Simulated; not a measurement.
Input file:

```yaml
crystal:
  periodic: [false, false, false]
  atoms:
    - { symbol: B, position_ang: [0.0, 0.0, 0.0] }
    - { symbol: O, position_ang: [0.0, 0.0, 1.76] }
    - { symbol: H, position_ang: [-0.9095, -0.2814, 2.0971] }
    - { symbol: F, position_ang: [1.1431, 0.0, -0.66] }
    - { symbol: H, position_ang: [-1.0305, 0.0, -0.595] }
    - { symbol: S, position_ang: [0.0982, 2.076, 0.6906] }
    - { symbol: H, position_ang: [0.6507, 2.1151, 1.9763] }
    - { symbol: H, position_ang: [0.0529, 1.1186, 1.6867] }
basis:
  gaussian: { orbitals: def2-SVP }
hamiltonian:
  xc: hf
relax:
  f_tol: 0.15
  max_steps: 25
  restrain:
    - { distance: [0, 5], at: 1.89, k: 30.0 }
    - { distance: [7, 1], at: 1.01, k: 30.0 }
    - { distance: [0, 1], at: 2.61, k: 30.0 }
    - { distance: [7, 5], at: 2.6, k: 30.0 }
```

Command:

```bash
$ dft run input.yaml --threads 2 --pin off --max-ram 3072MiB --backend cpu --events-out ev --progress --plain --runs-dir out
```

Hardware: 2 threads of Arm Neoverse V2 (shared host).

Problem. Roughly how long does this run take, and how much memory?

Solution. 9.1 s, with a peak of 0.14 GiB, for 13 ionic steps.
